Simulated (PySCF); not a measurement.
H$_{4}$AlClO, singlet, at a GFN2-xTB geometry (such geometries of metal compounds can be far from the true shape), atoms displaced at random by about 0.03 Å a coordinate; R2SCAN/STO-3G, gradient (PySCF).

The PySCF input:
```python
from pyscf import gto, scf, dft

mol = gto.M(
    atom='''
Al    0.785110   -0.143963    0.057178
H     1.436204   -0.725593    1.392624
H     1.800625    0.494170   -0.927456
Cl   -1.011602   -0.838269   -0.614878
O     0.263138    1.534391    0.900571
H    -0.607398    1.935259    0.889158
H     0.879218    2.106875    1.250108
''',
    basis='sto-3g',
    charge=0,
    spin=0,
    verbose=4,
)

mf = dft.RKS(mol)
mf.xc = 'r2scan'
mf.kernel()
g = mf.nuc_grad_method()
grad = g.kernel()
```

Question: Predict the main parts of the log of this PySCF run.

Answer: 
```
PySCF version 2.14.0

[INPUT] verbose = 4
[INPUT] num. atoms = 7
[INPUT] num. electrons = 42
[INPUT] charge = 0
[INPUT] spin (= nelec alpha-beta = 2S) = 0
[INPUT] symmetry False subgroup None
[INPUT] Mole.unit = angstrom
[INPUT] Symbol           X                Y                Z      unit          X                Y                Z       unit  Magmom
[INPUT]  1 Al     0.785110000000  -0.143963000000   0.057178000000 AA    1.483642877657  -0.272050642071   0.108050760350 Bohr   0.0
[INPUT]  2 H      1.436204000000  -0.725593000000   1.392624000000 AA    2.714032219005  -1.371172047902   2.631677954496 Bohr   0.0
[INPUT]  3 H      1.800625000000   0.494170000000  -0.927456000000 AA    3.402688103045   0.933845958976  -1.752637832585 Bohr   0.0
[INPUT]  4 Cl    -1.011602000000  -0.838269000000  -0.614878000000 AA   -1.911650727062  -1.584098828713  -1.161951020020 Bohr   0.0
[INPUT]  5 O      0.263138000000   1.534391000000   0.900571000000 AA    0.497258752966   2.899578757998   1.701832545726 Bohr   0.0
[INPUT]  6 H     -0.607398000000   1.935259000000   0.889158000000 AA   -1.147815868609   3.657109490100   1.680265101466 Bohr   0.0
[INPUT]  7 H      0.879218000000   2.106875000000   1.250108000000 AA    1.661481223788   3.981416728693   2.362361746128 Bohr   0.0

nuclear repulsion = 147.255643868384
number of shells = 17
number of NR pGTOs = 81
number of NR cGTOs = 27
basis = sto-3g
ecp = {}

******** <class 'pyscf.dft.rks.RKS'> ********
method = RKS
initial guess = minao
damping factor = 0
level_shift factor = 0
DIIS = <class 'pyscf.scf.diis.CDIIS'>
diis_start_cycle = 1
diis_space = 8
diis_damp = 0
SCF conv_tol = 1e-09
SCF conv_tol_grad = None
SCF max_cycles = 50
direct_scf = True
direct_scf_tol = 1e-13
XC library pyscf.dft.libxc version 7.1.2
    S. Lehtola, C. Steigemann, M. J. T. Oliveira, and M. A. L. Marques,  SoftwareX 7, 1–5 (2018)
XC functionals = r2scan
    J. W. Furness, A. D. Kaplan, J. Ning, J. P. Perdew, and J. Sun,  J. Phys. Chem. Lett. 11, 8208–8215 (2020)
    J. W. Furness, A. D. Kaplan, J. Ning, J. P. Perdew, and J. Sun,  J. Phys. Chem. Lett. 11, 9248–9248 (2020)
    J. W. Furness, A. D. Kaplan, J. Ning, J. P. Perdew, and J. Sun,  J. Phys. Chem. Lett. 11, 8208–8215 (2020)
    J. W. Furness, A. D. Kaplan, J. Ning, J. P. Perdew, and J. Sun,  J. Phys. Chem. Lett. 11, 9248–9248 (2020)
radial grids:
    Treutler-Ahlrichs [JCP 102, 346 (1995); DOI:10.1063/1.469408] (M4) radial grids

becke partition: Becke, JCP 88, 2547 (1988); DOI:10.1063/1.454033
pruning grids: <function nwchem_prune>
grids dens level: 3
symmetrized grids: False
atomic radii adjust function: <function treutler_atomic_radii_adjust>
small_rho_cutoff = 0
Set gradient conv threshold to 3.16228e-05
Initial guess from minao.
tot grids = 91376
init E= -770.99928114166
  HOMO = -0.334888707529713  LUMO = 0.0755451587377731  gap/eV = 11.16847
cycle= 1 E= -771.193207477585  delta_E= -0.194  |g|= 0.467  |ddm|= 2.69
  HOMO = -0.107457825075751  LUMO = 0.212105467620682  gap/eV = 8.69576
cycle= 2 E= -771.225507422714  delta_E= -0.0323  |g|= 0.377  |ddm|= 1.19
  HOMO = -0.126831081838692  LUMO = 0.187538926085  gap/eV = 8.55444
cycle= 3 E= -771.268279092264  delta_E= -0.0428  |g|= 0.02  |ddm|= 0.504
  HOMO = -0.130799210327438  LUMO = 0.194288957440114  gap/eV = 8.84610
cycle= 4 E= -771.268411259353  delta_E= -0.000132  |g|= 0.0074  |ddm|= 0.0484
  HOMO = -0.131211738712037  LUMO = 0.193383576365473  gap/eV = 8.83269
cycle= 5 E= -771.268431321411  delta_E= -2.01e-05  |g|= 0.000418  |ddm|= 0.0128
  HOMO = -0.131201093213997  LUMO = 0.193295002908526  gap/eV = 8.82999
cycle= 6 E= -771.268431420017  delta_E= -9.86e-08  |g|= 9.33e-05  |ddm|= 0.00134
  HOMO = -0.131190219762889  LUMO = 0.193271323549486  gap/eV = 8.82905
cycle= 7 E= -771.268431425107  delta_E= -5.09e-09  |g|= 6.31e-06  |ddm|= 0.000256
  HOMO = -0.13119080862501  LUMO = 0.193271818235603  gap/eV = 8.82908
cycle= 8 E= -771.268431425129  delta_E= -2.23e-11  |g|= 1.51e-06  |ddm|= 1.83e-05
  HOMO = -0.131190813344594  LUMO = 0.193271919598578  gap/eV = 8.82908
Extra cycle  E= -771.268431425128  delta_E= 9.09e-13  |g|= 9.38e-07  |ddm|= 6.47e-06
converged SCF energy = -771.268431425128

******** <class 'pyscf.grad.rks.Gradients'> for <class 'pyscf.dft.rks.RKS'> ********
unit = Eh/Bohr
grid_response = False
--------------- RKS gradients ---------------
         x                y                z
0 Al    -0.0625928470    -0.0289487380    -0.0413374758
1 H     0.0181152766    -0.0051348695     0.0300104230
2 H     0.0170243761     0.0117818908    -0.0063586702
3 Cl     0.0278451232     0.0082771354     0.0092448485
4 O     0.0415383924     0.1221464393     0.0581596730
5 H     0.0409604472    -0.0244678580    -0.0008557599
6 H    -0.0797951294    -0.0819645178    -0.0477909631
----------------------------------------------
```
